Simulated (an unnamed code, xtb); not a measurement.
Reaction R1 → 4 P1, each structure at its B3LYP-D3(BJ)/def2-TZVP stationary point, reached from a drawn start (curvature not checked).
P1: H2O (SMILES O), charge 0, multiplicity 1.
R1, H8O4 (SMILES O.O.O.O) (charge 0, multiplicity 1):
```xyz
12

O      1.921    -0.057     0.013
H      1.348     0.746    -0.018
H      2.490     0.048     0.782
O      0.057     1.921    -0.013
H     -0.746     1.348     0.018
H     -0.048     2.490    -0.782
O     -1.921     0.057     0.013
H     -1.348    -0.746    -0.018
H     -2.490    -0.048     0.782
O     -0.057    -1.921    -0.013
H      0.746    -1.348     0.018
H      0.048    -2.490    -0.782
```

P less R. No zero-point or thermal terms. One arrangement of each flexible species, with no search for the lowest. No counterpoise correction.

Cores are frozen in the correlated methods. CBS: X⁻³ extrapolation of the correlation energy, Hartree–Fock from the larger set.

The values were computed with the unnamed code (Gaussian orbitals); xtb for the GFN methods. Each number belongs to the level named beside it.

Problem. What is the computed reaction energy (GFN2-xTB)?

Solution. 111 kJ/mol

Problem. Estimate the reaction energy that MP2/CBS(aug-cc-pVTZ, aug-cc-pVQZ) + ΔCCSD(T)/aug-cc-pVDZ returns for this input.

Solution. 116 kJ/mol

Problem. What is the computed reaction energy (HF/aug-cc-pVQZ)?

Solution. 69 kJ/mol

The unnamed code is a program for electronic structure.
